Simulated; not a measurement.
Values are calculated unless marked as measured or tabulated.
Exchange energies: the exact (Fock) value of the Kohn-Sham orbitals and density-functional approximations, as 100 (|E| - |E exact|)/|E exact|, negative where the magnitude is too small. Species: H 1s1; Rn8+ [Xe] 4f14 5d10; Ge3+ [Ar] 3d10 4s1. Level of theory: non-relativistic Kohn-Sham, r2SCAN, spin-polarised, spherical densities, point nucleus; meta-GGA in the generalised Kohn-Sham scheme (a radial shooting solver on a logarithmic mesh with Libxc functionals). Every spin shell is full or empty, so the densities are truly spherical. Functionals are evaluated on that one density, not self-consistently.

functional,H,Rn8+,Ge3+
exact (hartree),-0.310339,-384.702,-76.6647
LDA,-14.12,-3.78,-5.74
B88,-0.66,-0.01,+0.18
PBEsol,-6.16,-1.83,-2.53
RPBE,-0.17,-0.30,-0.01
PW91,-1.56,-0.04,+0.13
PW86,-0.09,-0.49,+0.22
B86b,-0.91,-0.08,+0.19
TPSS,+0.12,-0.51,+0.07
SCAN,+0.12,0.00,+0.31
r2SCAN,+0.12,-0.23,+0.07
MS2,+0.16,-0.73,-0.29
Tao-Mo,+0.16,-0.89,-0.52
MVS,+0.13,+0.06,+0.11

Cost: 3 timed runs behind this took 0.09 to 0.37 s of wall time each, on one thread of Arm Neoverse N1. The hosts were shared with other jobs, which can slow a run.
